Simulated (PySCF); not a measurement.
Ga(Cl)(OH)2(SH2) (ClGaH₄O₂S), SMILES S.[OH][Ga]([OH])[Cl] (of its parts, which are bonded in the computed structure), neutral, multiplicity 1.

Geometry optimised at B3LYP-D3(BJ)/def2-SVP. The structure was generated by enumeration; whether it is a known compound was not checked. The values are those of a single conformer.

Vertical ionisation energy (IE) and electron affinity (EA) in eV. Rows of orbital energies are one-electron estimates. Where ΔSCF, EOM or ADC give a negative EA the extra electron is unbound and the value depends on the basis.

```
level                                          IE    EA
-------------------------------------------  ----  ----
−ε(HOMO), −ε(LUMO), B3LYP/def2-TZVP (PySCF)  8.19  0.81
−ε(HOMO), −ε(LUMO), PBE/def2-TZVP (PySCF)       ?     ?
```

Complete the blanks. (Estimate from the structure and the level; the computed values follow.)


- −ε(HOMO), −ε(LUMO), PBE/def2-TZVP (PySCF), IE: 6.85
- −ε(HOMO), −ε(LUMO), PBE/def2-TZVP (PySCF), EA: 1.46
